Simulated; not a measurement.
All-electron atom: Ra IV in [Hg] 6p4 7s1 (not the ground configuration). All-electron calculation, scalar-relativistic Kohn-Sham, LDA (Slater exchange, Perdew-Wang correlation), spin-polarised, spherical densities, point nucleus; open shells are filled with parallel spins first (spin-orbit coupling, left out, can overturn this in heavy ions). Program: a radial shooting solver on a logarithmic mesh with Libxc functionals.

Normalised radial functions P(r) = r R(r), r in bohr:

```
   r/bohr * 5d down, o 6s down, + 6p down (the largest magnitude, 1.09, reaches the edge; | marks zero, & curves that meet)
 0.001991                             & o
  0.00272                             & o
 0.003716                             &  o
 0.005117                             *+ o
 0.006991                             *+ o
  0.00955                             *+o
  0.01305                             *o+
  0.01782                             o* +
  0.02435                          o  | * +
  0.03327                         o   |  *+
  0.04545                         o   |  +  *
  0.06209                            o+        *
  0.08482                          +  |   o      *
   0.1159                        +    |     o  *
   0.1583                          +  | &
    0.218                   *   o     |   +
   0.2978             *       o       |      +
   0.4069                      *      |+o
   0.5559                    +        |           *o
   0.7594                   +         |      o                   *
    1.037                 o           |  +                       *
    1.417      o                      |               * +
    1.936          o                  |     *              +
    2.645                     o       |*           +
    3.614                           o *    +
    4.937                             &+
    6.745                             &
    9.215                             &
```

5d down: eigenvalue -97.862 eV, 2 radial nodes at r = 0.166, 0.461 bohr, <r> = 0.990 bohr, 90 % of the charge inside 1.45 bohr. 6s down: eigenvalue -61.609 eV, 5 radial nodes at r = 0.0166, 0.0678, 0.174, 0.386, 0.855 bohr, <r> = 1.62 bohr, 90 % of the charge inside 2.30 bohr. 6p down: eigenvalue -41.511 eV, 4 radial nodes at r = 0.0631, 0.180, 0.419, 0.973 bohr, <r> = 1.96 bohr, 90 % of the charge inside 2.79 bohr.

Time and hardware: the calculation behind this took 0.35 s (wall time) on one thread (processor not recorded).
